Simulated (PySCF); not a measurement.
These are PBE-D3(BJ)/def2-TZVP // PBE0-D3(BJ)/def2-TZVP (PySCF) values and carry that method's errors.

```python
import json, numpy as np
from pyscf import gto, dft
from fastk import lowrank_exchange
atoms = """
C     -1.334634    -0.243045     0.095074
O     -0.083386    -0.718758    -0.342340
Si     1.299449     0.143564    -0.138641
H     -2.090592    -0.989631    -0.152501
H     -1.346751    -0.083071     1.179697
H     -1.601559     0.698527    -0.399232
H      1.210285     1.460307    -0.830743
H      2.391992    -0.670239    -0.717802
H      1.555195     0.402343     1.306488
"""
def scf(charge, spin, dm0=None):
    mol = gto.M(atom=atoms, basis='def2-tzvp', ecp={}, charge=charge, spin=spin, verbose=4, max_memory=5040)
    mf = dft.KS(mol, xc='pbe').density_fit(auxbasis="def2-universal-jkfit")
    mf.disp = 'd3bj'
    mf.grids.level = 3
    mf.conv_tol = 1e-8
    mf.max_cycle = 60
    mf.kernel(dm0)
    if not mf.converged:
        mf = mf.newton().run(mf.mo_coeff, mf.mo_occ).undo_soscf()
    return mf
mf = scf(0, 0)
lowrank_exchange(mf)  # same exchange matrices as the stock routine, built faster for response steps
e, occ = np.ravel(mf.mo_energy), np.ravel(mf.mo_occ)
ev = 27.211386245988
occupied, empty = np.sort(e[occ > 0]) * ev, np.sort(e[occ == 0]) * ev
print("highest occupied levels (eV):", np.round(occupied[-6:], 3))
print("lowest empty levels (eV):", np.round(empty[:6], 3))
res = dict(converged=bool(mf.converged), energy=mf.e_tot, dispersion=float(mf.get_dispersion()) if mf.do_disp() else 0.0, nlc=bool(mf.do_nlc()), nao=mf.mol.nao, cycles=mf.cycles,
           occupied=occupied[-8:].tolist(), empty=empty[:8].tolist(), dipole=mf.dip_moment().tolist(), s2=float(mf.spin_square()[0]),
           mulliken=mf.mulliken_pop(verbose=3)[1].tolist(), meta_lowdin=mf.mulliken_meta(verbose=3)[1].tolist())
mf.grids = dft.gen_grid.Grids(mf.mol).set(level=1).build()  # coarser grid for the response steps
for singlet, n in ((True, 6), (False, 3)):
    td = mf.TDA(); td.singlet = singlet; td.nstates = n; td.conv_tol = 1e-4; td.kernel(); td.analyze(verbose=3)
    res["singlets" if singlet else "triplets"] = dict(e=(td.e * ev).tolist(), converged=np.ravel(td.converged).tolist(), f=td.oscillator_strength().tolist() if singlet else None)
dm = mf.make_rdm1()
res["vertical"] = []
for charge, spin in [(1, 1)]:
    ion = scf(charge, spin, np.array([dm / 2, dm / 2]) if dm.ndim == 2 else dm.sum(0))
    res["vertical"].append(dict(charge=charge, spin=spin, energy=ion.e_tot, converged=bool(ion.converged), s2=float(ion.spin_square()[0]), homo=float(np.ravel(ion.mo_energy)[np.ravel(ion.mo_occ) > 0].max() * ev)))
json.dump(res, open("result.json", "w"))
```

Output (fastk is a local helper that only speeds up exchange builds; the second block of atomic charges is the meta-Löwdin one):

```
nuclear repulsion = 118.23625016399
number of shells = 59
number of NR pGTOs = 203
number of NR cGTOs = 135
basis = def2-tzvp
ecp = {}

******** <class 'pyscf.df.df_jk.DFRKS'> ********
method = DFRKS
initial guess = minao
damping factor = 0
level_shift factor = 0
DIIS = <class 'pyscf.scf.diis.CDIIS'>
diis_start_cycle = 1
diis_space = 8
diis_damp = 0
SCF conv_tol = 1e-08
SCF conv_tol_grad = None
SCF max_cycles = 60
direct_scf = False
XC library pyscf.dft.libxc version 7.1.2
    S. Lehtola, C. Steigemann, M. J. T. Oliveira, and M. A. L. Marques,  SoftwareX 7, 1–5 (2018)
XC functionals = pbe
    J. P. Perdew, K. Burke, and M. Ernzerhof,  Phys. Rev. Lett. 77, 3865 (1996)
    J. P. Perdew, K. Burke, and M. Ernzerhof,  Phys. Rev. Lett. 78, 1396 (1997)
    J. P. Perdew, K. Burke, and M. Ernzerhof,  Phys. Rev. Lett. 77, 3865 (1996)
    J. P. Perdew, K. Burke, and M. Ernzerhof,  Phys. Rev. Lett. 78, 1396 (1997)
radial grids:
    Treutler-Ahlrichs [JCP 102, 346 (1995); DOI:10.1063/1.469408] (M4) radial grids

becke partition: Becke, JCP 88, 2547 (1988); DOI:10.1063/1.454033
grids dens level: 3
symmetrized grids: False
small_rho_cutoff = 0
Initial guess from minao.
tot grids = 106232
Calc dispersion correction with DFTD3.
Parameters: xc=pbe, version=d3bj, atm=False
init E= -406.211656849581
  HOMO = -0.336250722695495  LUMO = -0.0619703336285227  gap/eV = 7.46355
cycle= 1 E= -406.10515182988  delta_E= 0.107  |g|= 0.764  |ddm|= 2.06
  HOMO = -0.0831385713426632  LUMO = 0.00308479528427003  gap/eV = 2.34626
cycle= 2 E= -405.509811442933  delta_E= 0.595  |g|= 1.86  |ddm|= 2.16
  HOMO = -0.249014171440079  LUMO = -0.0158042182146474  gap/eV = 6.34597
cycle= 3 E= -406.207493434147  delta_E= -0.698  |g|= 0.124  |ddm|= 1.86
  HOMO = -0.246180644596101  LUMO = -0.0234126570034974  gap/eV = 6.06183
cycle= 4 E= -406.210597086793  delta_E= -0.0031  |g|= 0.0555  |ddm|= 0.115
  HOMO = -0.243793936577481  LUMO = -0.0214505633484379  gap/eV = 6.05027
cycle= 5 E= -406.211161251694  delta_E= -0.000564  |g|= 0.0229  |ddm|= 0.04
  HOMO = -0.2445835319517  LUMO = -0.0210618049226596  gap/eV = 6.08234
cycle= 6 E= -406.211290601597  delta_E= -0.000129  |g|= 0.00213  |ddm|= 0.0147
  HOMO = -0.244771277622604  LUMO = -0.0211201582796363  gap/eV = 6.08586
cycle= 7 E= -406.211291537808  delta_E= -9.36e-07  |g|= 0.000455  |ddm|= 0.00183
  HOMO = -0.244772037970813  LUMO = -0.0210942510130039  gap/eV = 6.08658
cycle= 8 E= -406.211291576582  delta_E= -3.88e-08  |g|= 0.000107  |ddm|= 0.000475
  HOMO = -0.244790575101836  LUMO = -0.0211086156104372  gap/eV = 6.08670
cycle= 9 E= -406.211291579459  delta_E= -2.88e-09  |g|= 1.51e-05  |ddm|= 0.000135
  HOMO = -0.24478766916691  LUMO = -0.0211055446824133  gap/eV = 6.08670
Extra cycle  E= -406.211291579467  delta_E= -7.84e-12  |g|= 1.41e-05  |ddm|= 2.77e-05
converged SCF energy = -406.211291579467
highest occupied levels (eV): [-11.094 -11.048  -8.507  -8.44   -7.364  -6.661]
lowest empty levels (eV): [-0.574  0.694  1.058  1.065  1.578  2.302]
Calc dispersion correction with DFTD3.
Parameters: xc=pbe, version=d3bj, atm=False
Dipole moment(X, Y, Z, Debye): -0.78053,  0.57509,  0.41066
 ** Mulliken atomic charges  **
charge of    0C =     -0.21023
charge of    1O =     -0.29758
charge of    2Si =      0.27026
charge of    3H =      0.12937
charge of    4H =      0.11514
charge of    5H =      0.11519
charge of    6H =     -0.04702
charge of    7H =     -0.02809
charge of    8H =     -0.04704
 ** Mulliken atomic charges  **
charge of    0C =     -0.13911
charge of    1O =     -0.58091
charge of    2Si =      0.69040
charge of    3H =      0.12913
charge of    4H =      0.10669
charge of    5H =      0.10669
charge of    6H =     -0.11372
charge of    7H =     -0.08546
charge of    8H =     -0.11372
tot grids = 31608

******** <class 'pyscf.tdscf.rks.TDA'> for <class 'pyscf.df.df_jk.DFRKS'> ********
nstates = 6 singlet
deg_eia_thresh = 1.000e-03
wfnsym = None
conv_tol = 0.0001
eigh lindep = 1e-12
eigh level_shift = 0
eigh max_cycle = 100

Excitation energies (eV)
[6.17627261 6.92858297 7.41674742 7.85607685 8.00375476 8.06278098]

** Singlet excitation energies and oscillator strengths **
Excited State   1:      6.17627 eV    200.74 nm  f=0.0002
Excited State   2:      6.92858 eV    178.95 nm  f=0.0104
Excited State   3:      7.41675 eV    167.17 nm  f=0.0085
Excited State   4:      7.85608 eV    157.82 nm  f=0.0655
Excited State   5:      8.00375 eV    154.91 nm  f=0.0179
Excited State   6:      8.06278 eV    153.77 nm  f=0.0139

******** <class 'pyscf.tdscf.rks.TDA'> for <class 'pyscf.df.df_jk.DFRKS'> ********
nstates = 3 triplet
deg_eia_thresh = 1.000e-03
wfnsym = None
conv_tol = 0.0001
eigh lindep = 1e-12
eigh level_shift = 0
eigh max_cycle = 100

Excitation energies (eV)
[5.90813818 6.59678104 7.22234286]

** Triplet excitation energies and oscillator strengths **
Excited State   1:      5.90814 eV    209.85 nm  f=0.0000
Excited State   2:      6.59678 eV    187.95 nm  f=0.0000
Excited State   3:      7.22234 eV    171.67 nm  f=0.0000

nuclear repulsion = 118.23625016399
number of shells = 59
number of NR pGTOs = 203
number of NR cGTOs = 135
basis = def2-tzvp
ecp = {}

******** <class 'pyscf.df.df_jk.DFUKS'> ********
method = DFUKS
initial guess = minao
damping factor = 0
level_shift factor = 0
DIIS = <class 'pyscf.scf.diis.CDIIS'>
diis_start_cycle = 1
diis_space = 8
diis_damp = 0
SCF conv_tol = 1e-08
SCF conv_tol_grad = None
SCF max_cycles = 60
direct_scf = False
number electrons alpha = 17  beta = 16
XC library pyscf.dft.libxc version 7.1.2
    S. Lehtola, C. Steigemann, M. J. T. Oliveira, and M. A. L. Marques,  SoftwareX 7, 1–5 (2018)
XC functionals = pbe
    J. P. Perdew, K. Burke, and M. Ernzerhof,  Phys. Rev. Lett. 77, 3865 (1996)
    J. P. Perdew, K. Burke, and M. Ernzerhof,  Phys. Rev. Lett. 78, 1396 (1997)
    J. P. Perdew, K. Burke, and M. Ernzerhof,  Phys. Rev. Lett. 77, 3865 (1996)
    J. P. Perdew, K. Burke, and M. Ernzerhof,  Phys. Rev. Lett. 78, 1396 (1997)
radial grids:
    Treutler-Ahlrichs [JCP 102, 346 (1995); DOI:10.1063/1.469408] (M4) radial grids

becke partition: Becke, JCP 88, 2547 (1988); DOI:10.1063/1.454033
grids dens level: 3
symmetrized grids: False
small_rho_cutoff = 0
tot grids = 106232
Calc dispersion correction with DFTD3.
Parameters: xc=pbe, version=d3bj, atm=False
init E= -406.211291579467
  alpha nocc = 17  HOMO = -0.244790637760597  LUMO = -0.0211080712229617
  beta  nocc = 16  HOMO = -0.270625313287883  LUMO = -0.244790637760598

WARN: HOMO -0.244790637760597 >= LUMO -0.244790637760598

cycle= 1 E= -405.765984502197  delta_E= 0.445  |g|= 0.383  |ddm|= 0.504
  alpha nocc = 17  HOMO = -0.537488498941322  LUMO = -0.289870446122208
  beta  nocc = 16  HOMO = -0.545793266616419  LUMO = -0.534626511134229
  HOMO = -0.537488498941  LUMO = -0.534626511134  gap/eV = 0.07788
cycle= 2 E= -405.309405126431  delta_E= 0.457  |g|= 1.08  |ddm|= 0.862
  alpha nocc = 17  HOMO = -0.544094604196719  LUMO = -0.257087466767459
  beta  nocc = 16  HOMO = -0.538700036316236  LUMO = -0.514752670784376
  HOMO = -0.538700036316  LUMO = -0.514752670784  gap/eV = 0.65164
cycle= 3 E= -405.831341743403  delta_E= -0.522  |g|= 0.109  |ddm|= 0.691
  alpha nocc = 17  HOMO = -0.515289665434958  LUMO = -0.234324264403448
  beta  nocc = 16  HOMO = -0.504844695832449  LUMO = -0.498663960807108
  HOMO = -0.504844695832  LUMO = -0.498663960807  gap/eV = 0.16819
cycle= 4 E= -405.837937691928  delta_E= -0.0066  |g|= 0.054  |ddm|= 0.15
  alpha nocc = 17  HOMO = -0.520978089501755  LUMO = -0.237092564471091
  beta  nocc = 16  HOMO = -0.512317744981214  LUMO = -0.495413052712438
  HOMO = -0.512317744981  LUMO = -0.495413052712  gap/eV = 0.46000
cycle= 5 E= -405.838130565507  delta_E= -0.000193  |g|= 0.0464  |ddm|= 0.0862
  alpha nocc = 17  HOMO = -0.520057962997736  LUMO = -0.236009673288301
  beta  nocc = 16  HOMO = -0.512283209799779  LUMO = -0.495193371535672
  HOMO = -0.5122832098  LUMO = -0.495193371536  gap/eV = 0.46504
cycle= 6 E= -405.839806566451  delta_E= -0.00168  |g|= 0.0144  |ddm|= 0.0604
  alpha nocc = 17  HOMO = -0.521190930448601  LUMO = -0.237317326321381
  beta  nocc = 16  HOMO = -0.51353528264596  LUMO = -0.495747237997423
  HOMO = -0.513535282646  LUMO = -0.495747237997  gap/eV = 0.48404
cycle= 7 E= -405.839993627728  delta_E= -0.000187  |g|= 0.00525  |ddm|= 0.0187
  alpha nocc = 17  HOMO = -0.52107012115956  LUMO = -0.237107245161653
  beta  nocc = 16  HOMO = -0.513547445986866  LUMO = -0.495438151822412
  HOMO = -0.513547445987  LUMO = -0.495438151822  gap/eV = 0.49278
cycle= 8 E= -405.840008001192  delta_E= -1.44e-05  |g|= 0.000925  |ddm|= 0.00374
  alpha nocc = 17  HOMO = -0.520885056251678  LUMO = -0.237144370730441
  beta  nocc = 16  HOMO = -0.513473742151126  LUMO = -0.495482869344831
  HOMO = -0.513473742151  LUMO = -0.495482869345  gap/eV = 0.48956
cycle= 9 E= -405.840008635623  delta_E= -6.34e-07  |g|= 0.000256  |ddm|= 0.00129
  alpha nocc = 17  HOMO = -0.520925399178329  LUMO = -0.237157719482298
  beta  nocc = 16  HOMO = -0.513510364146151  LUMO = -0.49547494950636
  HOMO = -0.513510364146  LUMO = -0.495474949506  gap/eV = 0.49077
cycle= 10 E= -405.840008689972  delta_E= -5.43e-08  |g|= 7.69e-05  |ddm|= 0.000296
  alpha nocc = 17  HOMO = -0.520922849848056  LUMO = -0.237157564895249
  beta  nocc = 16  HOMO = -0.513505550123551  LUMO = -0.495472375405995
  HOMO = -0.513505550124  LUMO = -0.495472375406  gap/eV = 0.49071
cycle= 11 E= -405.840008690075  delta_E= -1.03e-10  |g|= 5.34e-05  |ddm|= 6.72e-05
  alpha nocc = 17  HOMO = -0.520932174450919  LUMO = -0.237162367639961
  beta  nocc = 16  HOMO = -0.513510187684856  LUMO = -0.495464959801778
  HOMO = -0.513510187685  LUMO = -0.495464959802  gap/eV = 0.49104
Extra cycle  E= -405.840008647761  delta_E= 4.23e-08  |g|= 0.000243  |ddm|= 0.000282
converged SCF energy = -405.840008647761  <S^2> = 0.75346993  2S+1 = 2.0034669
```

Cost: roughly 50 core-seconds.
